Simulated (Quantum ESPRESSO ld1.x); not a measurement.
Cf, configuration [Rn] 5f10 7s2 (the NIST ground configuration). Method: Dirac Kohn-Sham, revPBE, spin-unpolarised, spherical densities, point nucleus; open shells fill j = l - 1/2 first; computed with ld1.x of Quantum ESPRESSO 7.5. Some entries of the table are withheld. Estimate them.

| orbital | occ. | eigenvalue (hartree) | <1/r> (bohr^-1) |
|---|---|---|---|
| 1s1/2 | 2 | -4977.92 | (1) |
| 2s1/2 | 2 | -952.591 | 35.63 |
| 2p1/2 | 2 | -919.822 | 35.45 |
| 2p3/2 | 4 | -726.038 | 24.53 |
| 3s1/2 | 2 | -245.164 | 12.84 |
| 3p1/2 | 2 | -230.373 | 12.71 |
| 3p3/2 | 4 | -184.975 | 9.808 |
| 3d3/2 | 4 | -162.369 | 9.712 |
| 3d5/2 | 6 | -153.528 | 9.171 |
| 4s1/2 | 2 | -64.6688 | 5.502 |
| 4p1/2 | 2 | -57.9018 | 5.379 |
| 4p3/2 | 4 | -45.6927 | 4.387 |
| 4d3/2 | 4 | -35.1810 | 4.213 |
| 4d5/2 | 6 | -32.9936 | 4.022 |
| 4f5/2 | 6 | -19.1459 | 3.778 |
| 4f7/2 | 8 | -18.5465 | 3.706 |
| 5s1/2 | 2 | -14.6959 | 2.483 |
| 5p1/2 | 2 | -11.9531 | 2.367 |
| 5p3/2 | 4 | -8.85530 | 1.989 |
| 5d3/2 | 4 | -4.88627 | (2) |
| 5d5/2 | 6 | -4.42694 | (3) |
| 6s1/2 | 2 | -2.05099 | 1.031 |
| 6p1/2 | 2 | -1.24948 | 0.9088 |
| 6p3/2 | 4 | -0.77647 | 0.7403 |
| 5f5/2 | 6 | -0.16997 | 1.148 |
| 7s1/2 | 2 | -0.14375 | (4) |
| 5f7/2 | 4 | -0.11110 | 1.106 |

Answer. 
(1) 1s1/2 <1/r> (bohr^-1): 139.0
(2) 5d3/2 <1/r> (bohr^-1): 1.769
(3) 5d5/2 <1/r> (bohr^-1): 1.693
(4) 7s1/2 <1/r> (bohr^-1): 0.3163

Time and hardware: the run behind this took 0.82 s of wall time on one thread (processor not recorded).
